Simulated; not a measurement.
Computed with an electronic-structure code on PBE0-D4/def2-TZVP structures; ΔE is electronic, products minus reactants. CBS: MP2 limit from def2 TZ/QZ plus the TZ coupled-cluster correction, frozen cores. Functionals use def2-TZVPP. Elements past krypton have def2 core potentials. For Sb outer-core shells are correlated without core-valence functions, which leaves a few kJ/mol of doubt a bond. Scalar relativity is left out up to krypton. Each species was taken in one conformer, which may not be the lowest.

Reaction (redistribution): `C[SiH2][S][SbH2]` + `[CH3][Zn][NH2]` → `C[SiH2][Zn][NH2]` + `C[S][SbH2]`

CCSD(T)/CBS gives +92.1 kJ/mol.

Problem. Another level gave +86.8 kJ/mol. Which?
A. PBE/def2-TZVPP
B. PBE0/def2-TZVPP
C. SCS-MP2/def2-TZVPP
D. r2SCAN/def2-TZVPP

Solution. D. r2SCAN 86.8, PBE 75.8, PBE0 80.2, SCS-MP2/def2-TZVPP 97.3 kJ/mol.

Largest T1 diagnostic among the species: 0.014.

In def2-TZVPP, CCSD(T) changes the Hartree–Fock value by +9.0 kJ/mol (the triples alone add +1.2 kJ/mol) and MP2 changes it by +20.8 kJ/mol. From PBE to PBE0 (25 % exact exchange), in def2-TZVPP and without D4, ΔE moves by +4.3 kJ/mol.

CCSD(T)/CBS has its own doubt, a few kJ/mol and more with outer-core shells, so smaller differences from it don't rank the levels.

Wall times of runs on species here (8 to 11 atoms): PBE0-D4/def2-TZVPP single point (4 runs), 1.3 to 7.5 s each; PBE0-D4/def2-TZVP vibrational analysis (3 runs), 43 s to 4.9 min each. They ran on 2 to 4 threads of various Arm Neoverse and Intel Xeon processors. The hosts were shared with other jobs. The program was a development build.
